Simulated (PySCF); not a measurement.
C6H6O, SMILES C#CCC1=CCO1.

The structure is a stationary point at PBE-D3(BJ)/def2-SVP. The structure was generated by enumeration, and PubChem lists no compound with its InChIKey, so it may never have been made. One conformer was computed; it need not be the lowest.

These are PBE-D3(BJ)/def2-SVP run with PySCF values and carry that method's errors.

No scaling factor is applied to the harmonic values.

Computed harmonic wavenumbers and intensities:
```json
[
 {"mode": "1", "ν (cm⁻¹)": "54", "IR (km/mol)": "0.9", "moving atoms (share of kinetic energy)": "C 50 %, O 29 %, H 21 %"},
 {"mode": "2", "ν (cm⁻¹)": "104", "IR (km/mol)": "1.4", "moving atoms (share of kinetic energy)": "C 74 %, H 19 %"},
 {"mode": "3", "ν (cm⁻¹)": "248", "IR (km/mol)": "9.5", "moving atoms (share of kinetic energy)": "C 58 %, H 31 %, O 10 %"},
 {"mode": "4", "ν (cm⁻¹)": "313", "IR (km/mol)": "1.4", "moving atoms (share of kinetic energy)": "C 56 %, H 25 %, O 19 %"},
 {"mode": "5", "ν (cm⁻¹)": "321", "IR (km/mol)": "7.7", "moving atoms (share of kinetic energy)": "C 66 %, H 34 %"},
 {"mode": "6", "ν (cm⁻¹)": "431", "IR (km/mol)": "10.7", "moving atoms (share of kinetic energy)": "C 77 %, H 16 %"},
 {"mode": "7", "ν (cm⁻¹)": "578", "IR (km/mol)": "5.0", "moving atoms (share of kinetic energy)": "C 71 %, H 21 %"},
 {"mode": "8", "ν (cm⁻¹)": "641", "IR (km/mol)": "28.9", "moving atoms (share of kinetic energy)": "H 86 %, C 10 %"},
 {"mode": "9", "ν (cm⁻¹)": "643", "IR (km/mol)": "39.0", "moving atoms (share of kinetic energy)": "H 79 %, C 21 %"},
 {"mode": "10", "ν (cm⁻¹)": "656", "IR (km/mol)": "33.8", "moving atoms (share of kinetic energy)": "H 77 %, C 23 %"},
 {"mode": "11", "ν (cm⁻¹)": "752", "IR (km/mol)": "14.5", "moving atoms (share of kinetic energy)": "C 77 %, H 15 %"},
 {"mode": "12", "ν (cm⁻¹)": "859", "IR (km/mol)": "7.5", "moving atoms (share of kinetic energy)": "C 47 %, H 41 %, O 11 %"},
 {"mode": "13", "ν (cm⁻¹)": "907", "IR (km/mol)": "25.3", "moving atoms (share of kinetic energy)": "C 56 %, O 37 %"},
 {"mode": "14", "ν (cm⁻¹)": "908", "IR (km/mol)": "28.5", "moving atoms (share of kinetic energy)": "H 57 %, C 31 %, O 12 %"},
 {"mode": "15", "ν (cm⁻¹)": "947", "IR (km/mol)": "1.6", "moving atoms (share of kinetic energy)": "C 59 %, H 38 %"},
 {"mode": "16", "ν (cm⁻¹)": "954", "IR (km/mol)": "4.1", "moving atoms (share of kinetic energy)": "C 55 %, H 44 %"},
 {"mode": "17", "ν (cm⁻¹)": "1027", "IR (km/mol)": "15.4", "moving atoms (share of kinetic energy)": "C 48 %, O 30 %, H 22 %"},
 {"mode": "18", "ν (cm⁻¹)": "1067", "IR (km/mol)": "0.2", "moving atoms (share of kinetic energy)": "H 88 %"},
 {"mode": "19", "ν (cm⁻¹)": "1102", "IR (km/mol)": "26.4", "moving atoms (share of kinetic energy)": "H 65 %, C 34 %"},
 {"mode": "20", "ν (cm⁻¹)": "1173", "IR (km/mol)": "0.7", "moving atoms (share of kinetic energy)": "H 75 %, C 24 %"},
 {"mode": "21", "ν (cm⁻¹)": "1183", "IR (km/mol)": "10.9", "moving atoms (share of kinetic energy)": "C 52 %, H 46 %"},
 {"mode": "22", "ν (cm⁻¹)": "1264", "IR (km/mol)": "13.7", "moving atoms (share of kinetic energy)": "H 57 %, C 41 %"},
 {"mode": "23", "ν (cm⁻¹)": "1310", "IR (km/mol)": "43.2", "moving atoms (share of kinetic energy)": "C 59 %, H 30 %, O 11 %"},
 {"mode": "24", "ν (cm⁻¹)": "1357", "IR (km/mol)": "7.3", "moving atoms (share of kinetic energy)": "H 92 %"},
 {"mode": "25", "ν (cm⁻¹)": "1409", "IR (km/mol)": "4.1", "moving atoms (share of kinetic energy)": "H 85 %, C 14 %"},
 {"mode": "26", "ν (cm⁻¹)": "1666", "IR (km/mol)": "34.9", "moving atoms (share of kinetic energy)": "C 95 %"},
 {"mode": "27", "ν (cm⁻¹)": "2174", "IR (km/mol)": "4.2", "moving atoms (share of kinetic energy)": "C 91 %, H 9 %"},
 {"mode": "28", "ν (cm⁻¹)": "2951", "IR (km/mol)": "5.8", "moving atoms (share of kinetic energy)": "H 94 %"},
 {"mode": "29", "ν (cm⁻¹)": "2987", "IR (km/mol)": "34.2", "moving atoms (share of kinetic energy)": "H 95 %"},
 {"mode": "30", "ν (cm⁻¹)": "3019", "IR (km/mol)": "2.0", "moving atoms (share of kinetic energy)": "H 91 %, C 9 %"},
 {"mode": "31", "ν (cm⁻¹)": "3054", "IR (km/mol)": "12.4", "moving atoms (share of kinetic energy)": "H 90 %, C 10 %"},
 {"mode": "32", "ν (cm⁻¹)": "3221", "IR (km/mol)": "0.4", "moving atoms (share of kinetic energy)": "H 90 %, C 10 %"},
 {"mode": "33", "ν (cm⁻¹)": "3410", "IR (km/mol)": "71.6", "moving atoms (share of kinetic energy)": "H 86 %, C 14 %"}
]
```
